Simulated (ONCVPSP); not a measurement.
Building the ONCV potential for Pm (Z = 61) (PW91, scalar-relativistic).

The input file (ONCVPSP 4.0.1):

```
# ATOM AND REFERENCE CONFIGURATION
# atsym  z   nc   nv     iexc    psfile
  Pm 61.00    9    4  -109134      upf
#
#   n    l    f
    1    0    2.00
    2    0    2.00
    2    1    6.00
    3    0    2.00
    3    1    6.00
    3    2   10.00
    4    0    2.00
    4    1    6.00
    4    2   10.00
    4    3    5.00
    5    0    2.00
    5    1    6.00
    6    0    2.00
#
# PSEUDOPOTENTIAL AND OPTIMIZATION
# lmax
    3
#
#   l,   rc,      ep,       ncon, nbas, qcut
    0    2.25    0.00    3    7    6.90
    1    2.00    0.00    4    8    6.50
    2    2.00    0.37    3    6    4.00
    3    1.45    0.00    4    8   12.40
#
# LOCAL POTENTIAL
# lloc, lpopt,  rc(5),   dvloc0
    4    4    1.40    3.00
#
# VANDERBILT-KLEINMAN-BYLANDER PROJECTORs
# l, nproj, debl
    0    2    0.80
    1    3    3.70
    2    3    0.40
    3    3    2.70
#
# MODEL CORE CHARGE
# icmod, fcfact, rcfact
    0    0.00    0.00
#
# LOG DERIVATIVE ANALYSIS
# epsh1, epsh2, depsh
   -3.00    5.00    0.02
#
# OUTPUT GRID
# rlmax, drl
    6.00    0.01
#
# TEST CONFIGURATIONS
# ncnf
    4
# nvcnf
#   n    l    f
    4
    4    3    5.00
    5    0    2.00
    5    1    6.00
    6    0    1.00
#
    4
    4    3    5.00
    5    0    2.00
    5    1    6.00
    6    0    0.00
#
    4
    4    3    4.00
    5    0    2.00
    5    1    6.00
    6    0    0.00
#
    5
    4    3    4.00
    5    0    2.00
    5    1    6.00
    6    0    2.00
    5    2    1.00
#
```

Command:

```bash
oncvpsp.x < Pm.dat > Pm.out
```

Output (shortened: citation, most of the input echo, consistency checks and plot data are left out):

```
ONCVPSP  (Optimized Norm-Conservinng Vanderbilt PSeudopotential)
scalar-relativistic version 4.0.1

#   n    l    f        energy (Ha)
    1    0    2.00    -1.6547875E+03
    2    0    2.00    -2.6904974E+02
    2    1    6.00    -2.4027150E+02
    3    0    2.00    -5.8669087E+01
    3    1    6.00    -4.9634008E+01
    3    2   10.00    -3.7250476E+01
    4    0    2.00    -1.1663701E+01
    4    1    6.00    -8.6990132E+00
    4    2   10.00    -4.5126585E+00
    4    3    5.00    -8.1150424E-02
    5    0    2.00    -1.5406413E+00
    5    1    6.00    -8.3458741E-01
    6    0    2.00    -1.3146925E-01

Reference configufation results
  iterations    38
  all-electron total energy (Ha)   -1.00217833D+04

Begin loop to  construct optimized pseudo wave functions
and semi-local pseudopoentials for all angular momenta

Calculating optimized projector #   1

 for l=   0

    Fraction of norm inside rc  0.940144
    Optimizing pswf for qcut=   6.90 a_B^-1,  ecut=  23.80 Ha
    Residual kinetic energy error=  1.77D-08 Ha

    Energy error per electron        Cutoff
         Ha          eV             Ha
         0.01000     0.27211       10.65
         0.00100     0.02721       14.01
         0.00010     0.00272       16.78
         0.00001     0.00027       18.96

Calculating optimized projector #   2

 for l=   0

    Fraction of norm inside rc  0.052022
    Optimizing pswf for qcut=   6.90 a_B^-1,  ecut=  23.80 Ha
    Residual kinetic energy error=  6.66D-09 Ha

    Energy error per electron        Cutoff
         Ha          eV             Ha
         0.01000     0.27211        7.44
         0.00100     0.02721       11.75
         0.00010     0.00272       15.14
         0.00001     0.00027       17.79

   Wellstate for l =  1  n =  7
     eigenvalue =   2.8654
     asymptotic potential =   3.3654
     half-point radius =  3.1861

   Wellstate for l =  1  n =  9
     eigenvalue =   6.5654
     asymptotic potential =   7.0654
     half-point radius =  3.6387

Calculating optimized projector #   1

 for l=   1

    Fraction of norm inside rc  0.735742
    Optimizing pswf for qcut=   6.50 a_B^-1,  ecut=  21.13 Ha
    Residual kinetic energy error=  3.07D-06 Ha

    Energy error per electron        Cutoff
         Ha          eV             Ha
         0.01000     0.27211        9.75
         0.00100     0.02721       14.36
         0.00010     0.00272       17.41
         0.00001     0.00027       19.88

Calculating optimized projector #   2

 for l=   1

    Fraction of norm inside rc  0.150195
    Optimizing pswf for qcut=   6.50 a_B^-1,  ecut=  21.13 Ha
    Residual kinetic energy error=  1.08D-04 Ha

    Energy error per electron        Cutoff
         Ha          eV             Ha
         0.01000     0.27211       12.33
         0.00100     0.02721       16.97
         0.00010     0.00272       21.71
         0.00001     0.00027       57.15

Calculating optimized projector #   3

 for l=   1

    Fraction of norm inside rc  0.094964
    Optimizing pswf for qcut=   6.50 a_B^-1,  ecut=  21.13 Ha
    Residual kinetic energy error=  4.06D-04 Ha

    Energy error per electron        Cutoff
         Ha          eV             Ha
         0.01000     0.27211       15.75
         0.00100     0.02721       19.46
         0.00010     0.00272       31.58
         0.00001     0.00027       61.24

WARNING wellstate: moderately localized bound state found for n= 5 l=  2
WARNING scattering state with energy  0.05000000
WARNING will be used for the first projector

   Wellstate for l =  2  n =  5
     eigenvalue =   0.0500
     asymptotic potential =   0.5500
     half-point radius =  3.1901

   Wellstate for l =  2  n =  6
     eigenvalue =   0.4500
     asymptotic potential =   0.9500
     half-point radius =  5.8604

   Wellstate for l =  2  n =  7
     eigenvalue =   0.8500
     asymptotic potential =   1.3500
     half-point radius =  6.9003

Calculating optimized projector #   1

 for l=   2

    Fraction of norm inside rc  0.414690
    Optimizing pswf for qcut=   3.99 a_B^-1,  ecut=   7.97 Ha
    Residual kinetic energy error=  4.55D-04 Ha

    Energy error per electron        Cutoff
         Ha          eV             Ha
         0.01000     0.27211        5.31
         0.00100     0.02721        7.30
         0.00010     0.00272       10.21
         0.00001     0.00027       23.45

Calculating optimized projector #   2

 for l=   2

    Fraction of norm inside rc  0.163587
    Optimizing pswf for qcut=   3.99 a_B^-1,  ecut=   7.97 Ha
    Residual kinetic energy error=  2.68D-04 Ha

    Energy error per electron        Cutoff
         Ha          eV             Ha
         0.01000     0.27211        5.03
         0.00100     0.02721        6.96
         0.00010     0.00272        8.88
         0.00001     0.00027       14.23

Calculating optimized projector #   3

 for l=   2

    Fraction of norm inside rc  0.103784
    Optimizing pswf for qcut=   3.99 a_B^-1,  ecut=   7.97 Ha
    Residual kinetic energy error=  3.38D-04 Ha

    Energy error per electron        Cutoff
         Ha          eV             Ha
         0.01000     0.27211        5.14
         0.00100     0.02721        7.11
         0.00010     0.00272        8.92
         0.00001     0.00027       20.76

   Wellstate for l =  3  n =  6
     eigenvalue =   2.6188
     asymptotic potential =   3.1188
     half-point radius =  3.2760

   Wellstate for l =  3  n =  7
     eigenvalue =   5.3188
     asymptotic potential =   5.8188
     half-point radius =  3.0316

Calculating optimized projector #   1

 for l=   3

    Fraction of norm inside rc  0.799793
    Optimizing pswf for qcut=  12.39 a_B^-1,  ecut=  76.73 Ha
    Residual kinetic energy error=  6.25D-05 Ha

    Energy error per electron        Cutoff
         Ha          eV             Ha
         0.01000     0.27211       54.90
         0.00100     0.02721       63.00
         0.00010     0.00272       71.39

Calculating optimized projector #   2

 for l=   3

    Fraction of norm inside rc  0.100181
    Optimizing pswf for qcut=  12.39 a_B^-1,  ecut=  76.73 Ha
    Residual kinetic energy error=  1.93D-05 Ha

    Energy error per electron        Cutoff
         Ha          eV             Ha
         0.01000     0.27211       55.43
         0.00100     0.02721       64.82
         0.00010     0.00272       71.90
         0.00001     0.00027       89.54

Calculating optimized projector #   3

 for l=   3

    Fraction of norm inside rc  0.120049
    Optimizing pswf for qcut=  12.39 a_B^-1,  ecut=  76.73 Ha
    Residual kinetic energy error=  1.45D-04 Ha

    Energy error per electron        Cutoff
         Ha          eV             Ha
         0.01000     0.27211       61.23
         0.00100     0.02721       70.47
         0.00010     0.00272       78.10
         0.00001     0.00027      129.12

Construct Vanderbilt / Kleinmman-Bylander projectors

B matrix Hermiticity error, ll=   0
   1   2    9.7988E-05

  Orthonormal projector coefficients  5.7233E+00  5.9263E-01

B matrix Hermiticity error, ll=   1
   1   2   -4.0220E-04
   1   3   -4.8137E-04
   2   3   -3.0948E-04

  Orthonormal projector coefficients  6.9092E+00  2.0007E+00  4.0767E-01

B matrix Hermiticity error, ll=   2
   1   2    2.6746E-05
   1   3   -4.6860E-05
   2   3    1.6241E-05

  Orthonormal projector coefficients -1.0380E+02  1.5696E+00  2.1149E-01

B matrix Hermiticity error, ll=   3
   1   2   -4.1558E-04
   1   3    5.8721E-04
   2   3    2.3095E-04

  Orthonormal projector coefficients -2.5015E+01 -1.2360E+01 -2.7821E+00

Pseudoatom total energy  -66.940463

Diagnostic tests using Vanderbilt-Kleinman-Bylander pseudopotentials
  1 or more projectors used as specified by nproj input data

   l    rcore       rmatch      e in        delta e   norm test  slope test

   0   2.2584568   2.3270285  -1.5406413  -0.0000004   1.0001137   1.0001089
   0   2.2584568   2.3270285  -0.1314693   0.0000015   1.0000277   1.0000187

   1   2.0037899   2.0646293  -0.8345874  -0.0000030   1.0000898   1.0001016
   1   2.0037899   2.0646293   2.8654126   0.0000748   1.0002808   1.0002808
   1   2.0037899   2.0646293   6.5654126   0.0000240   1.0005186   1.0005186

   2   2.0037899   2.0646293   0.0500000   0.0000033   1.0000876   1.0000876
   2   2.0037899   2.0646293   0.4500000   0.0000130   1.0001347   1.0001347
   2   2.0037899   2.0646293   0.8500000   0.0000080   1.0001805   1.0001805

   3   1.4506453   1.4946900  -0.0811504   0.0000056   1.0002254   1.0002007
   3   1.4506453   1.4946900   2.6188496   0.0001067   1.0003613   1.0003613
   3   1.4506453   1.4946900   5.3188496   0.0001348   1.0004627   1.0004627

 Testing for bound ghosts
   n   l    E NL Schr. Eq   E Basis Diag.   E Cutoff

   1   0       -1.540642       -1.540602     37.31
   2   0       -0.131468       -0.098663     37.31

   2   1       -0.834590       -0.834512     98.47

       2                      -75.356315     64.00  WARNING - GHOST(-)
   3   2       -0.067708       -0.044564     64.00

   4   3       -0.081145       -0.077704    234.60

 Testing for highly-localized positive-energy ghosts
       l    <radius>/rc     E Basis Diag.   E Cutoff

       0        0.875546        6.378535     37.31  WARNING - GHOST(+)

Test configuration 0

   n   l     f        eae           eps        diff
   1   0  2.0000-1654.78747933
   2   0  2.0000 -269.04973797
   2   1  6.0000 -240.27150360
   3   0  2.0000  -58.66908651
   3   1  6.0000  -49.63400799
   3   2 10.0000  -37.25047554
   4   0  2.0000  -11.66370061
   4   1  6.0000   -8.69901322
   4   2 10.0000   -4.51265854
   4   3  5.0000   -0.08115042   -0.08114482    5.61D-06
   5   0  2.0000   -1.54064127   -1.54064169   -4.22D-07
   5   1  6.0000   -0.83458741   -0.83459037   -2.97D-06
   6   0  2.0000   -0.13146925   -0.13146771    1.54D-06

    Total energies and differences
      AE_ref= -1.00217833D+04  AE_tst= -1.00217833D+04  dif=  0.00D+00
      PS_ref= -6.69404627D+01  PS_tst= -6.69404627D+01  dif=  3.44D-11
      PSP excitation error= -3.44D-11

Test configuration 1

   n   l     f        eae           eps        diff
   1   0  2.0000-1655.00945955
   2   0  2.0000 -269.27068448
   2   1  6.0000 -240.49259423
   3   0  2.0000  -58.88864248
   3   1  6.0000  -49.85359373
   3   2 10.0000  -37.47019158
   4   0  2.0000  -11.88377027
   4   1  6.0000   -8.91928175
   4   2 10.0000   -4.73324915
   4   3  5.0000   -0.30208608   -0.30239706   -3.11D-04
   5   0  2.0000   -1.76414795   -1.76398802    1.60D-04
   5   1  6.0000   -1.05755134   -1.05747696    7.44D-05
   6   0  1.0000   -0.30615207   -0.30613142    2.07D-05

    Total energies and differences
      AE_ref= -1.00217833D+04  AE_tst= -1.00215656D+04  dif=  2.18D-01
      PS_ref= -6.69404627D+01  PS_tst= -6.67232981D+01  dif=  2.17D-01
      PSP excitation error=  5.32D-04

Test configuration 2

   n   l     f        eae           eps        diff
   1   0  2.0000-1655.27181365
   2   0  2.0000 -269.53137461
   2   1  6.0000 -240.75346540
   3   0  2.0000  -59.14740088
   3   1  6.0000  -50.11238921
   3   2 10.0000  -37.72916641
   4   0  2.0000  -12.14306951
   4   1  6.0000   -9.17881198
   4   2 10.0000   -4.99313267
   4   3  5.0000   -0.56160358   -0.56237513   -7.72D-04
   5   0  2.0000   -2.02614598   -2.02577859    3.67D-04
   5   1  6.0000   -1.31718849   -1.31698099    2.08D-04

    Total energies and differences
      AE_ref= -1.00217833D+04  AE_tst= -1.00211622D+04  dif=  6.21D-01
      PS_ref= -6.69404627D+01  PS_tst= -6.63198716D+01  dif=  6.21D-01
      PSP excitation error=  4.76D-04

Test configuration 3

psatom: WARNING lschvkbb convergence error n,l,iter=   4   3   3
ea(ii),et,emin,emax -8.114482E-02 -8.925930E-02 -8.925930E-02 -8.925930E-02
run_config: WARNING for fully non-local PS atom, stg. 1
 WARNING no output for configuration 4

Test configuration 4

   n   l     f        eae           eps        diff
   1   0  2.0000-1655.00996566
   2   0  2.0000 -269.29203522
   2   1  6.0000 -240.51061580
   3   0  2.0000  -58.94357816
   3   1  6.0000  -49.90781054
   3   2 10.0000  -37.52118031
   4   0  2.0000  -11.92118380
   4   1  6.0000   -8.95050203
   4   2 10.0000   -4.75342547
   4   3  4.0000   -0.27701889   -0.27060696    6.41D-03
   5   0  2.0000   -1.66334438   -1.66798203   -4.64D-03
   5   1  6.0000   -0.93272216   -0.93391495   -1.19D-03
   6   0  2.0000   -0.14593818   -0.14631519   -3.77D-04
   5   2  1.0000   -0.10573968   -0.10453479    1.20D-03

    Total energies and differences
      AE_ref= -1.00217833D+04  AE_tst= -1.00216925D+04  dif=  9.07D-02
      PS_ref= -6.69404627D+01  PS_tst= -6.68538211D+01  dif=  8.66D-02
      PSP excitation error=  4.10D-03
```

Note: ghosts flagged at negative energy: d at -2050.5 eV; GHOST(+) flagged for s at 173.6 eV. A true bound ghost makes a file unfit for plane-wave use.

The run took about 6.6 s on one core of a shared server CPU.
